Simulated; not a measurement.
Values are calculated unless marked as measured or tabulated.
Ti3+, configuration [Ar] 3d1 (the NIST ground configuration).

Level of theory: scalar-relativistic Kohn-Sham, PBEsol, spin-unpolarised, spherical densities, point nucleus (a radial shooting solver on a logarithmic mesh with Libxc functionals).

Energy parts (hartree):
| part | energy |
|---|---|
| total | -850.84527 |
| kinetic | 857.97261 |
| electron-nucleus | -2000.89390 |
| Hartree | 332.18220 |
| exchange-correlation | -40.10617 |

Orbitals (lengths in bohr, moments of r in powers of bohr):
| orbital | occ. | eigenvalue (hartree) | <r> |
|---|---|---|---|
| 1s | 2 | -179.9383 | 0.06965 |
| 2s | 2 | -20.95362 | 0.3252 |
| 2p | 6 | -17.55979 | 0.2901 |
| 3s | 2 | -3.48517 | 0.9933 |
| 3p | 6 | -2.60221 | 1.057 |
| 3d | 1 | -1.27317 | 1.259 |
| 4s | 0 | -0.96153 | 2.622 |
| 4p | 0 | -0.75898 | 2.973 |

The highest occupied level is 3d at -34.645 eV. Summed over all electrons, <r^2> = 12.96 bohr^2, which gives a Langevin (diamagnetic) susceptibility term of -10.3 x 10^-6 cm^3/mol.

The run behind this needed 0.08 s (wall time) on one thread (processor not recorded).
